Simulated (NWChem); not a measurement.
|  | SMILES | formula | geometry optimised at |
|---|---|---|---|
| A | [SeH][AlH][SeH] | AlH3Se2 | PBE0/def2-SVP |
| B | BBr | BH2Br | PBE-D3(BJ)/def2-SVP |
| C | C1CCCCC1=O | C6H10O | PBE0/def2-SVP |
| D | Br[Si](OCC)(Br)Br | C2H5Br3OSi | PBE-D3(BJ)/def2-SVP |

Q: Rank by dipole moment, lowest first, as NWChem gives it at B3LYP/STO-3G. Flexible species stand in one conformer each, which need not be the lowest.

A: B (0.21 D), A (0.46 D), C (1.83 D), D (2.31 D)
